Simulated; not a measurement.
Stretching the Si1–I3 bond in FISi (SMILES F[Si]I) (multiplicity 1 held, fragments rigid). Energies count from the point at 2.513 Å.
Geometry at that point (charge 0, multiplicity 1):
```xyz
3

Si     0.725     1.019     1.189
F      1.161     2.164     0.144
I     -0.389    -0.637    -0.338
```

Restricted levels (R-, RO-) in cc, def2 and unpolarised 6-31G sets keep to the state of the molecule at rest. Unrestricted levels (U-) break spin symmetry where that is lower. Active spaces are followed from a long bond inwards. Curves can end on different states.

Correlated levels freeze the cores. Filled d and f shells under p-block atoms count as core.

Codes used: the program.  In def2 rows elements past Kr take small-core potentials, without spin–orbit coupling.

```tsv
level	energy at R = 8.043 Å (eV)
U-HF/def2-SVP	2.166
R-MP2/def2-SVP	?
U-MP2/def2-SVP	?
U-SCS-MP2/def2-SVP	3.030
R-CCSD(T)/def2-SVP	-0.486
R-CCSDT(Q)/def2-SVP	2.766
CASSCF(6,4)/def2-SVP	2.890
FIC-NEVPT4(SD) on CASSCF(6,4)/def2-SVP	2.976
FIC-MRCISD+Q on CASSCF(6,4)/def2-SVP	2.931
```

The negative R-CCSD(T) value is a failure of the method, not the bond's true energy: coupled cluster on a closed-shell reference breaks down at so long a bond, and its curve has turned over.

**Question.** What belongs in the gaps?

**Answer.** 
- R-MP2/def2-SVP, energy at R = 8.043 Å (eV): 3.867
- U-MP2/def2-SVP, energy at R = 8.043 Å (eV): 3.127

Doubts at one or more of the structures used: a spin-contaminated determinant (U-HF/def2-SVP, U-MP2/def2-SVP, U-SCS-MP2/def2-SVP); a restricted determinant that unrestricted orbitals would lower (R-MP2/def2-SVP, R-CCSD(T)/def2-SVP, R-CCSDT(Q)/def2-SVP); other coupled-cluster roots lie near (R-CCSD(T)/def2-SVP, R-CCSDT(Q)/def2-SVP); T1 above 0.05 (R-CCSD(T)/def2-SVP, R-CCSDT(Q)/def2-SVP); active orbitals that take no part (CASSCF(6,4)/def2-SVP, FIC-NEVPT4(SD) on CASSCF(6,4)/def2-SVP, FIC-MRCISD+Q on CASSCF(6,4)/def2-SVP).
